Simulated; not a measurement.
Species: the bohrium ion Bh+. Configuration: [Rn] 5f14 6d3 7s1 7p2 (not the ground configuration). Method: scalar-relativistic Kohn-Sham, PBEsol, spin-unpolarised, spherical densities, point nucleus; computed with a radial shooting solver on a logarithmic mesh with Libxc functionals.

X-ray form factor f0, the Fourier transform of the density (f0(0) = 106):

sin(theta)/lambda (1/angstrom)  f0 (electrons)
0.05                                   104.513
0.1                                    100.816
0.15                                    96.224
0.2                                     91.458
0.25                                    86.714
0.3                                     82.051
0.4                                     73.260
0.5                                     65.582
0.6                                     59.137
0.8                                     49.287
1                                       42.227
1.25                                    35.769
1.5                                     30.776
2                                       22.926

Run time: the calculation behind this took 0.22 s on one thread (processor not recorded).
